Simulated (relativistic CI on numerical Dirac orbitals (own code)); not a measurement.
# Slater and spin-orbit integrals, Ra XXXIII

These numbers are calculated, not measured: Dirac-Coulomb-Breit CI, KLI orbitals optimised for each configuration, model QED (radiative potential, 1s self-energy scaled to tabulated hydrogen-like ionisation energies), unscaled Slater integrals (own radial code, finite nucleus).

Slater integrals F^k, G^k are unscaled and averaged over j, outside the closed core [Ar] 3d10; ζ comes from projecting the Hamiltonian with its Breit term on Σ l·s of the shell.

- 4s²4p⁶4d¹⁰4f¹⁰: F^2(4f,4f) = 296520, F^4(4f,4f) = 192850, F^6(4f,4f) = 140880, ζ(4f) = 21182 cm⁻¹; <r>(4f) = 0.3518, <r^2>(4f) = 0.1423 (bohr units).
- 4s²4p⁶4d¹⁰4f⁹5s: F^2(4f,4f) = 299090, F^4(4f,4f) = 194630, F^6(4f,4f) = 142210, ζ(4f) = 21591, G^3(4f,5s) = 41884 cm⁻¹; <r>(4f) = 0.3493, <r^2>(4f) = 0.1402, <r>(5s) = 0.6297, <r^2>(5s) = 0.4421 (bohr units).
- 4s²4p⁶4d⁹4f¹¹: ζ(4d) = 116790, F^2(4f,4f) = 296100, F^4(4f,4f) = 192550, F^6(4f,4f) = 140660, F^2(4d,4f) = 273310, F^4(4d,4f) = 177720, G^1(4d,4f) = 292100, G^3(4d,4f) = 197230, G^5(4d,4f) = 143630, ζ(4f) = 21029 cm⁻¹; <r>(4d) = 0.3655, <r^2>(4d) = 0.1531, <r>(4f) = 0.3522, <r^2>(4f) = 0.1427 (bohr units).

Averages of the first 10 configurations, taken without configuration mixing, which lowers the lowest level and can move excited configurations by several eV; other configurations of the list can lie among them:

| Configuration | Parity | States | Average energy above the lowest level (eV) |
| --- | --- | --- | --- |
| 4s²4p⁶4d¹⁰4f¹⁰ | even | 1001 | 27.9 |
| 4s²4p⁶4d¹⁰4f⁹5s | odd | 4004 | 208.1 |
| 4s²4p⁶4d⁹4f¹¹ | odd | 3640 | 358.4 |
| 4s²4p⁶4d¹⁰4f⁸5s² | even | 3003 | 400.8 |
| 4s²4p⁶4d⁸4f¹² | even | 4095 | 691.7 |
| 4s²4p⁵4d¹⁰4f¹¹ | even | 2184 | 687.0 |
| 4s4p⁶4d¹⁰4f¹¹ | odd | 728 | 964.6 |
| 4s²4p⁴4d¹⁰4f¹² | even | 1365 | 1346.7 |
| 4s²4p⁶4d¹⁰4f⁹6s | odd | 4004 | 627.6 |
| 4p⁶4d¹⁰4f¹² | even | 91 | 1904.5 |

The calculation behind this took 2.3 s on one thread (processor not recorded).
